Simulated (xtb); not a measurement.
Here is a job for xtb.
```
$ xtb mol.xyz --gfn 2 --opt vtight --json

# file mol.xyz
5

Te    -0.05422522    -0.06338039     0.65775716
F      1.01168814     1.44638544    -0.16338466
F      1.45530246    -1.03244800    -0.18263897
F     -1.03463965    -1.40777799    -0.17497738
F     -1.35600925     1.00315998    -0.21163550
```

Task: What dipole moment does GFN2-xTB (xtb 6.7.1) give?

Result: 3.56 D. The optimisation ends in a square pyramid with Te at the apex and four equal Te–F bonds, whereas the free TeF4 molecule is seesaw-shaped. The dipole moment, gap and energy here belong to the pyramid.

Task: Give the HOMO-LUMO gap at the level GFN2-xTB.

Result: 6.35 eV

Task: Estimate the total energy at the end of the optimisation that GFN2-xTB returns for this input.

Result: -22.1067 Eh
